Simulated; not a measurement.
`CS[CH2][ZnH]` + CH₃OH → `COCSC` + `[ZnH2]` at 400 K and 1 bar (substitution at a C–Zn bond).

Program: an electronic-structure code. Geometries: PBE0-D4/def2-TZVP. ΔE: electronic, gas phase. CCSD(T)/CBS adds triple-zeta CCSD(T) − MP2 to the extrapolated MP2 energy (def2 sets, frozen cores). This one scheme is used for every species. Scalar relativity is left out up to krypton. Each species was taken in one conformer, which may not be the lowest.

| species | CCSD(T)/CBS energy (Eh) | H − E (kJ/mol) | S (J/(mol·K)) |
| --- | --- | --- | --- |
| `CS[CH2][ZnH]` | -2255.84623 | 218.3 | 378.2 |
| CH₃OH | -115.61712 | 151.2 | 252.6 |
| `COCSC` | -591.89931 | 320.3 | 379.7 |
| `[ZnH2]` | -1779.54550 | 43.9 | 212.3 |

H − E and S are ideal-gas, rigid-rotor, harmonic terms from PBE0-D4/def2-TZVP, for one conformer and one mirror image of each species. 1 Eh = 2625.50 kJ/mol, R = 8.31446 J/(mol·K).

By hand: ΔE, ΔH, ΔS and ΔG.

ΔE = (-591.89931) + (-1779.54550) − (-2255.84623) − (-115.61712) = 0.01854 Eh = 48.7 kJ/mol. Δ(H − E) = 320.3 + 43.9 − 218.3 − 151.2 = -5.3, so ΔH = 43.4 kJ/mol. ΔS = 379.7 + 212.3 − 378.2 − 252.6 = -38.8 J/(mol·K). ΔG = 43.4 − 400 × (-38.8)/1000 = 58.9 kJ/mol.

By hand: the equilibrium constant, and the temperature at which ΔG would vanish if ΔH and ΔS stayed fixed.

log₁₀ K = −ΔG/(RT ln 10) = -7.7. ΔH and −TΔS have one sign here, so there is no such temperature.

TΔS isn't small against ΔH here. A doubt of 5 kJ/mol in ΔE shifts log₁₀ K by 0.7 here. Other conformers and mirror images would add mixing entropy, several J/(mol·K) or more a flexible species. These are equilibria of isolated gas molecules and say nothing of rates. Largest T1 diagnostic: 0.016 (customary marks: 0.02 for closed shells, 0.045 for open ones).

Wall-clock times of runs on species here (3 to 13 atoms): PBE0-D4/def2-TZVP relaxation (4 runs), 3.4 to 35 s each; PBE0-D4/def2-TZVP vibrational analysis (4 runs), 9 s to 3.2 min each. They ran on 2 to 4 threads of Arm Neoverse V1 or Arm Neoverse V2 (where recorded). Some hosts were shared, and the program was a development build.
